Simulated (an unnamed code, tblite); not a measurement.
Removing and adding an electron: OsCp(CO)2(CN) (C8H5NO2Os). Charge 0, multiplicity 1. Geometry: PBE-D4/def2-SVP. The unnamed code, gas phase; energy differences of separate SCF runs; the oxidised species was run as a doublet alone; the reduced species was run as a doublet alone.

```xyz
17

Os    0.584    0.252    0.198
C    -0.738   -0.672   -1.460
C    -1.513    0.340   -0.799
C    -1.689   -0.037    0.569
C    -1.018   -1.305    0.767
C    -0.436   -1.693   -0.481
H    -0.454   -0.679   -2.518
H    -1.868    1.272   -1.256
H    -2.248    0.525    1.326
H    -0.989   -1.881    1.700
H     0.124   -2.618   -0.670
C     2.348   -0.178   -0.312
O     3.418   -0.489   -0.647
C     1.187    0.753    1.915
O     1.515    1.036    2.994
C     0.863    2.139   -0.448
N     0.915    3.235   -0.880
```

In the def2 sets Os takes a core potential; there is no spin–orbit coupling. The xTB rows come from tblite. B3LYP takes the VWN-RPA correlation. HSE06 is defined as in plane-wave codes, on full-range PBE exchange. Single mean-field runs in def2-TZVP are fitted with def2-universal-jkfit.

```json
{"level": "GFN1-xTB", "−HOMO (eV)": "11.98", "vertical IE (eV)": "14.61", "−LUMO (eV)": "8.73", "vertical EA (eV)": "6.06", "HOMO–LUMO gap (eV)": "3.25", "IE − EA (eV)": "8.55", "remarks": "–"}
{"level": "PBE-D4/def2-TZVP", "−HOMO (eV)": "6.09", "vertical IE (eV)": "8.66", "−LUMO (eV)": "2.38", "vertical EA (eV)": "0.02", "HOMO–LUMO gap (eV)": "3.72", "IE − EA (eV)": "8.64", "remarks": "HOMO above zero (-1 doublet)"}
{"level": "revPBE-D4/def2-TZVP", "−HOMO (eV)": "6.01", "vertical IE (eV)": "8.63", "−LUMO (eV)": "2.27", "vertical EA (eV)": "-0.01", "HOMO–LUMO gap (eV)": "3.74", "IE − EA (eV)": "8.64", "remarks": "HOMO above zero (-1 doublet)"}
{"level": "PBE0-D4/def2-TZVP", "−HOMO (eV)": "7.21", "vertical IE (eV)": "8.81", "−LUMO (eV)": "1.42", "vertical EA (eV)": "-0.11", "HOMO–LUMO gap (eV)": "5.79", "IE − EA (eV)": "8.92", "remarks": "HOMO above zero (-1 doublet)"}
```

Estimate the rows for GFN2-xTB, r2SCAN-D4/def2-TZVP, B3LYP-D4/def2-TZVP, HSE06-D4/def2-TZVP.


```
              level  −HOMO (eV)  vertical IE (eV)  −LUMO (eV)  vertical EA (eV)  HOMO–LUMO gap (eV)  IE − EA (eV)                       remarks
           GFN2-xTB       10.65             13.36        8.01              5.21                2.63          8.15                             –
r2SCAN-D4/def2-TZVP        6.30              8.69        2.21             -0.05                4.08          8.74  HOMO above zero (-1 doublet)
 B3LYP-D4/def2-TZVP        6.99              8.82        1.66             -0.03                5.33          8.84  HOMO above zero (-1 doublet)
 HSE06-D4/def2-TZVP        6.82              8.80        1.80             -0.11                5.02          8.91  HOMO above zero (-1 doublet)
```

Relaxing the oxidised species (PBE-D4/def2-SVP) changes its energy by -0.22 eV at PBE-D4/def2-TZVP, so the adiabatic ionisation energy to this nearest minimum is 8.44 eV. At PBE0-D4/def2-TZVP it is 8.55 eV.  Relaxing the reduced species (PBE-D4/def2-SVP) changes its energy by -0.77 eV at PBE-D4/def2-TZVP, so the adiabatic electron affinity to this nearest minimum is 0.79 eV. At PBE0-D4/def2-TZVP it is 0.54 eV. The highest occupied level of the relaxed charge -1 doublet lies above zero (up to 0.70 eV). By energy differences its removal costs 0.79 eV (each at its own geometry, to the charge 0 singlet, at PBE-D4/def2-TZVP); self-interaction error and the lack of diffuse functions both raise the level.     A HOMO above zero means that the electron is unbound at that level or that self-interaction error raises the level; the energy of removing that electron tells which. Raw xTB energy differences between charge states are shifted by several eV; the methods need an empirical correction for them. Sets without diffuse functions give affinities that are too small. A negative affinity means that the extra electron isn't bound; its size then hangs on the basis.

Cost (inputs of 17 atoms), wall time on AMD EPYC 7R13 plus one NVIDIA H100 GPU, for example: revPBE-D4/def2-TZVP single point in the unnamed code (3 runs), 1.9 to 4 s each on one NVIDIA H100 GPU, with 2 threads; B3LYP-D4/def2-TZVP single point in the unnamed code (3 runs), 1.8 to 3.8 s each on one NVIDIA H100 GPU, with 2 threads; PBE-D4/def2-TZVP single point in the unnamed code (5 runs), 2.2 to 6 s each on one NVIDIA H100 GPU, with 2 threads; r2SCAN-D4/def2-TZVP single point in the unnamed code (3 runs), 3.1 to 6.5 s each on one NVIDIA H100 GPU, with 2 threads; PBE0-D4/def2-TZVP single point in the unnamed code (3 runs), 2.7 to 11 s each on one NVIDIA H100 GPU, with 2 threads. The hosts and some GPUs were shared, and the unnamed code was a development build.
